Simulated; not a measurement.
Isomers of C$_{2}$H$_{7}$AlBF, relaxed with PBE0-D4/def2-TZVP; electronic energies, one conformer each and not always the lowest. Functionals use def2-TZVPP; CBS adds triple-zeta CCSD(T) − MP2 to the MP2 limit of def2-TZVPP and def2-QZVPP.

Task: Order them by energy at frozen-core CCSD(T)/CBS, lowest first. (Estimate.)
A. `CC(F)[BH][AlH2]`
B. `C[CH]([AlH2])BF`
C. `CB[CH](F)[AlH2]`
D. `C[BH][Al]([CH3])[F]`
E. `[CH3][AlH][B](C)F`

Result: D (0.0 kJ/mol), B (48.8 kJ/mol), E (56.7 kJ/mol), C (250.3 kJ/mol), A (301.0 kJ/mol).

Task: How do PBE0-D4, B3LYP, B2PLYP, ωB97M-V place them (kJ/mol, against `C[BH][Al]([CH3])[F]`)? (An estimate is asked.)

Result: Computed: 
```json
{"isomer": "`[CH3][AlH][B](C)F`", "PBE0-D4": "46.7", "B3LYP": "51.2", "B2PLYP": "53.7", "ωB97M-V": "49.8"}
{"isomer": "`CB[CH](F)[AlH2]`", "PBE0-D4": "229.9", "B3LYP": "253.1", "B2PLYP": "254.2", "ωB97M-V": "234.1"}
{"isomer": "`C[CH]([AlH2])BF`", "PBE0-D4": "43.3", "B3LYP": "51.8", "B2PLYP": "48.2", "ωB97M-V": "40.3"}
{"isomer": "`CC(F)[BH][AlH2]`", "PBE0-D4": "292.0", "B3LYP": "300.3", "B2PLYP": "303.2", "ωB97M-V": "289.8"}
```

B3LYP here is the variant with VWN-RPA as its local correlation; programs differ in this.

Wall-clock times of runs on species here (12 atoms): PBE0-D4/def2-TZVPP single point (5 runs), 2.3 to 4.5 s each; PBE0-D4/def2-TZVP vibrational analysis (2 runs), 2.5 to 3.3 min each. They ran on 4 threads of various AMD EPYC and Arm Neoverse processors. The hosts were shared with other jobs. The program was a development build.
